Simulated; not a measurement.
Md4+, 97 electrons, occupied as [Rn] 5f10.5 6d0.5 (fractional occupations, a model configuration). All-electron calculation, Dirac Kohn-Sham, PBE, spin-unpolarised, spherical densities, finite nucleus; open shells fill j = l - 1/2 first; Fermi nuclear charge, rms radius 5.89 fm (estimated from 0.836 A^(1/3) + 0.57 fm). Program: a radial shooting solver on a logarithmic mesh with Libxc functionals.

Normalised radial functions P(r) = r R(r) (large component), r in bohr:

r,6p1/2,6p3/2,6d5/2
0.00263,0.0472,0.0102,0.0001
0.003062,0.0542,0.0133,0.0002
0.003565,0.0624,0.0171,0.0003
0.004117,0.0712,0.0217,0.0004
0.004793,0.0820,0.0278,0.0007
0.00558,0.0942,0.0354,0.0010
0.006496,0.1079,0.0447,0.0015
0.007562,0.1230,0.0560,0.0023
0.008803,0.1394,0.0694,0.0034
0.01025,0.1565,0.0850,0.0050
0.01193,0.1734,0.1027,0.0074
0.01389,0.1889,0.1219,0.0107
0.01604,0.2007,0.1407,0.0152
0.01867,0.2077,0.1597,0.0217
0.02174,0.2063,0.1755,0.0306
0.02531,0.1929,0.1850,0.0423
0.02946,0.1643,0.1845,0.0574
0.0343,0.1179,0.1697,0.0760
0.03993,0.0531,0.1370,0.0980
0.04648,-0.0276,0.0843,0.1223
0.05412,-0.1168,0.0126,0.1465
0.0625,-0.1976,-0.0673,0.1659
0.07276,-0.2620,-0.1527,0.1777
0.0847,-0.2850,-0.2217,0.1742
0.09861,-0.2490,-0.2531,0.1491
0.1148,-0.1465,-0.2279,0.0982
0.1336,0.0112,-0.1378,0.0226
0.1556,0.1905,0.0066,-0.0694
0.1811,0.3379,0.1717,-0.1605
0.2108,0.3951,0.3052,-0.2271
0.2435,0.3284,0.3517,-0.2450
0.2835,0.1295,0.2812,-0.2002
0.33,-0.1511,0.0913,-0.0893
0.3842,-0.4183,-0.1653,0.0667
0.4473,-0.5648,-0.3982,0.2274
0.5207,-0.5153,-0.5116,0.3434
0.6061,-0.2609,-0.4444,0.3723
0.7057,0.1313,-0.1993,0.2945
0.8215,0.5463,0.1574,0.1205
0.9487,0.8572,0.5070,-0.1008
1.104,1.0297,0.7976,-0.3490
1.286,1.0282,0.9489,-0.5673
1.497,0.8885,0.9481,-0.7205
1.743,0.6735,0.8236,-0.7887
2.029,0.4485,0.6292,-0.7694
2.362,0.2609,0.4229,-0.6773
2.749,0.1312,0.2485,-0.5386
3.201,0.0560,0.1258,-0.3831
3.696,0.0209,0.0563,-0.2464
4.303,0.0060,0.0199,-0.1339
5.01,0.0013,0.0056,-0.0616
5.832,0.0002,0.0012,-0.0234
6.789,0.0000,0.0002,-0.0071

6p1/2: eigenvalue -83.893 eV, 4 radial nodes at r = 0.0442, 0.132, 0.305, 0.673 bohr, <r> = 1.31 bohr, 90 % of the charge inside 1.87 bohr. 6p3/2: eigenvalue -65.755 eV, 4 radial nodes at r = 0.0554, 0.155, 0.349, 0.771 bohr, <r> = 1.54 bohr, 90 % of the charge inside 2.20 bohr. 6d5/2 (empty): eigenvalue -35.610 eV, 3 radial nodes at r = 0.139, 0.361, 0.891 bohr, <r> = 2.10 bohr, 90 % of the charge inside 3.07 bohr.

Run time: the calculation behind this needed 0.28 s of wall time on one thread (processor not recorded).
